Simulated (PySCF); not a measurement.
Steps of a relaxation of [Lr(PH3)]3+

[Lr(PH3)]3+ (singlet). PySCF 2.14.0, RKS PBE0, Lr Stuttgart RSC 1997 with ECP60, P def2-SVP, H def2-SVP; non-relativistic Hamiltonian with scalar-relativistic core potentials where named; density fitting; no spin-orbit coupling. Origin of the start: template. Columns: position (Å) and force (eV/Å). Energies are counted from the last step; some of the 6 steps are shown. Forces carry noise of the integration grid, about 0.01 to 0.03 eV/Å.

Run from Python with OMP_NUM_THREADS=2. Where DIIS fails, smearing, a level shift and second-order steps follow.
It took 31 s on 2 threads of Arm Neoverse V1, on a shared host, from the converged density of the start.

```xyz
5
step 0  E = 0.418 eV
Lr    0.0000    0.0000   -0.3353     0.00    0.00    0.32
P     0.0000    0.0000    2.5187     0.00    0.00    1.43
H     1.2100    0.0000    3.2619     0.82    0.00   -0.58
H    -0.6050    1.0479    3.2619    -0.41    0.71   -0.58
H    -0.6050   -1.0479    3.2619    -0.41   -0.71   -0.58
```

```xyz
5
step 2  E = 0.011 eV
Lr    0.0000    0.0000   -0.1965     0.00    0.00    0.03
P     0.0000    0.0000    2.6636     0.00    0.00    0.50
H     1.3540    0.0000    3.1674    -0.27    0.00   -0.18
H    -0.6770    1.1726    3.1674     0.13   -0.23   -0.18
H    -0.6770   -1.1726    3.1674     0.13    0.23   -0.18
```

```xyz
5
step 3  E = 0.001 eV
Lr    0.0000    0.0000   -0.1817     0.00    0.00   -0.01
P     0.0000    0.0000    2.6785     0.00    0.00    0.17
H     1.3516    0.0000    3.1575    -0.10    0.00   -0.05
H    -0.6758    1.1705    3.1575     0.05   -0.09   -0.05
H    -0.6758   -1.1705    3.1575     0.05    0.09   -0.05
```

**Question.** Where does the relaxation end?

**Answer.** It converges at step 5 in C3v:
```xyz
5
step 5  E = 0
Lr    0.0000    0.0000   -0.1789
P     0.0000    0.0000    2.6848
H     1.3486    0.0000    3.1545
H    -0.6743    1.1679    3.1545
H    -0.6743   -1.1679    3.1545
```

**Question.** How did the contacts change?

**Answer.** 
| contact | start (Å) | end (Å) |
| --- | --- | --- |
| Lr1–P2 (PH3) | 2.854 | 2.864 |


No other spin state of this charge was computed.
